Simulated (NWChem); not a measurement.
Molecule: GaNH5F; SMILES of its parts N.[F][GaH2]

```xyz
8

Ga    -0.3942     0.3189    -0.0002
H     -1.1119     0.3983     1.4085
H     -1.1045     0.4049    -1.4121
F      1.2756     0.9662     0.0070
N      0.3418    -1.7182    -0.0011
H      0.8986    -1.8593    -0.8434
H     -0.3728    -2.4440     0.0408
H      0.9620    -1.8263     0.8009
```
Atoms are numbered in this order, from 1.

This is a stationary point of B3LYP/6-31G* (spherical d) (NWChem), point group C1. 

Problem. Is it a minimum? If not, what does it relax to?

Solution. No. It has an imaginary frequency of 93i cm⁻¹. Following that mode (on a finer grid) lowers the energy by 0.6 kcal/mol and ends, with real frequencies alone, at point group Cs:
```xyz
8

Ga    -0.4353     0.2812    -0.0011
H     -0.8574     0.5414     1.5000
H     -1.3891     0.2924    -1.2618
F      1.2454     0.8096    -0.3722
N      0.3073    -1.7486     0.0390
H      1.2881    -1.5520    -0.1678
H     -0.0647    -2.3643    -0.6819
H      0.2481    -2.2178     0.9411
```
